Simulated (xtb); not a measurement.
C2H6Zn (SMILES [CH3][Zn][CH3]), singlet, from a rough starting geometry (GFN-xTB shapes and energies of metal compounds can be far from the true ones).

Here is a job for xtb.
```
$ xtb mol.xyz --gfn 2 --opt vtight --json

# file mol.xyz
9

Zn    -0.01701550    -0.01820846     0.00025729
C      1.52595318     0.21995401    -1.27772873
H      2.29207620    -0.53812030    -1.15878088
H      2.12037938     1.11565947    -1.08440317
H      1.22762481     0.27875533    -2.29684890
C     -1.60138786    -0.22548734     1.25749602
H     -2.11718209    -1.12248995     1.02770786
H     -2.30067724     0.61382905     1.18034775
H     -1.24729091    -0.24768852     2.31471721
```

Problem. What does this run give for the total energy at the end of the optimisation, dipole moment, HOMO-LUMO gap?

Solution. 
The total energy at the end of the optimisation comes out as -7.8251 Eh. The dipole moment is 0.00 D and the HOMO-LUMO gap comes out as 4.69 eV.
